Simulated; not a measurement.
A search over several starts for the lowest SCF solution of C4H2Zn⁺, that is Zn(CCH)2 with one electron fewer at the given spin, in a small basis.

```yaml
crystal:
  periodic: [false, false, false]
  atoms:
    - {symbol: Zn, position_ang: [0.002702, 0.006285, 0.000023]}
    - {symbol: C, position_ang: [0.003072, -0.004165, 1.859560]}
    - {symbol: C, position_ang: [0.001106, -0.014891, 3.083624]}
    - {symbol: H, position_ang: [-0.000018, -0.023676, 4.160330]}
    - {symbol: C, position_ang: [0.000441, 0.013036, -1.859530]}
    - {symbol: C, position_ang: [-0.001447, 0.012133, -3.083642]}
    - {symbol: H, position_ang: [-0.005836, 0.011288, -4.160376]}
basis:
  gaussian: {orbitals: def2-SVP}
total_charge: 1
magnetization: {spin_polarized: true, initial_magnetization: 1}
hamiltonian: {xc: pbe0, dispersion: d4}
output: {orbitals: {seedname: orbitals}}
```

```sh
$ dft run in.yaml --threads 4 --pin off --events-out ev --progress --plain --max-ram 3916MiB
```

Output, abridged:

```
Functional definition: PBE0
982 factors; integrals over basis functions are off by at most 1.4e-3 eV
mean field evaluation 1: about -52535.8406 eV, gradient 8.0e1 eV
mean field evaluation 2: about -52464.3891 eV, gradient 1.4e2 eV
mean field evaluation 4: about -52561.3305 eV, gradient 2.4e1 eV
mean field evaluation 8: about -52564.3927 eV, gradient 4.2e-1 eV
mean field evaluation 16: about -52564.6472 eV, gradient 5.7e-3 eV
mean field evaluation 32: about -52564.6429 eV, gradient 7.1e-1 eV
mean field evaluation 64: about -52564.6472 eV, gradient 1.2e-6 eV
mean field -52564.64716101 eV, -1931.7151535697 hartree, gradient 6.8e-7 eV, S^2 0.757195; 4 other end points of the search recorded, 0 dependent functions left out
reference -52564.64719031 eV, -1931.7151546464 hartree; 28, 27 occupied and 69, 70 virtual orbitals, 982 factors
Total energy: -52564.74271408 eV, -1931.7186650802 hartree
```

It took 43 s on 4 threads of Arm Neoverse V2 on a shared host.
